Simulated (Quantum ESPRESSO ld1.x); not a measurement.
Results of a calculation; reference values are marked as such.
All-electron atom: the neptunium ion Np+ in [Rn] 5f4 6d1 7s1. Level of theory: Dirac Kohn-Sham, Slater X-alpha with alpha = 1, spin-unpolarised, spherical densities, point nucleus; open shells fill j = l - 1/2 first (ld1.x of Quantum ESPRESSO 7.5).

Radial electron density D(r) = 4 pi r^2 rho(r):

r (bohr),D(r) (e/bohr)
0.0007372,16.67
0.001015,25.30
0.001387,37.30
0.00191,54.07
0.002609,74.96
0.003565,99.11
0.004909,123.5
0.006707,140.8
0.009236,145.3
0.01262,136.5
0.01724,127.6
0.02374,138.9
0.03243,168.9
0.04466,180.0
0.06102,155.1
0.08336,152.4
0.1148,177.0
0.1568,139.8
0.216,111.7
0.2951,128.3
0.4031,80.47
0.5551,44.14
0.7584,36.08
1.044,19.95
1.427,11.58
1.949,5.810
2.684,1.935
3.667,0.6368
5.05,0.1498
6.899,0.01427
9.425,0.0003614

D(r) has 4 maxima, at r = 0.00859, 0.0412, 0.115, 0.283 bohr, and minima at 0.0177, 0.0728, 0.204 bohr, inside which lie 2.07, 10.90, 30.26 electrons.

The calculation behind this took 1.1 s of wall time on one thread of Intel Xeon at 2.6 GHz. The host was shared with other jobs.
